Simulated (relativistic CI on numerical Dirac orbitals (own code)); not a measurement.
Np⁵⁺: M4,5 absorption edge

Computed with this model: Dirac-Coulomb-Breit CI, orbitals from a KLI potential per configuration, model QED (radiative potential, 1s self-energy scaled to tabulated hydrogen-like ionisation energies), valence Slater integrals scaled by 0.8, multiplet model of core-to-valence dipole absorption; configurations [Rn] 5f2 → [Ar] 3d9 4s2 4p6 4d10 4f14 5s2 5p6 5d10 5f3 6s2 6p6; 80 K; Lorentzian 1.8 eV and Gaussian 0.5 eV FWHM. Energies are those of the free ion, without screening or charge transfer. The branching ratio is the share of the lower-energy edge in the whole absorption, uncertain by about 0.02 where the edges overlap. S is read from ⟨S²⟩ = S(S + 1).

Computed curve for free ion, scaled to 100 at the maximum (points under 2 are left out and the grid is thinned):

Energy (eV), Intensity and a bar:
```
  3663.50        2.1 
  3664.25        2.6 
  3664.75        3.1 
  3665.50        4.2 #
  3666.25        6.0 #
  3666.75        8.0 ##
  3667.50       12.3 ###
  3668.00       16.3 #####
  3668.75       24.6 #######
  3669.50       40.0 ############
  3670.00       56.1 #################
  3670.75       89.1 ############################
  3671.50       95.7 ##############################
  3672.00       71.8 ######################
  3672.75       36.9 ###########
  3673.50       19.3 ######
  3674.00       13.4 ####
  3674.75        8.4 ##
  3675.50        5.7 #
  3676.00        4.6 #
  3676.75        3.4 
  3677.25        2.9 
  3678.00        2.3 
  3849.00        2.3 
  3849.50        2.9 
  3850.25        4.5 #
  3851.00        8.0 ##
  3851.50       12.5 ###
  3852.25       22.8 #######
  3853.00       30.3 #########
  3853.50       30.8 #########
  3854.25       28.9 #########
  3855.00       23.7 #######
  3855.50       19.3 ######
  3856.25       12.8 ###
  3856.75        9.5 ##
  3857.50        6.1 #
  3858.25        3.9 #
  3858.75        2.9 
  3859.50        2.0
```

The ground state has S = 0.92, and the centroid lies at 3726.66 eV.
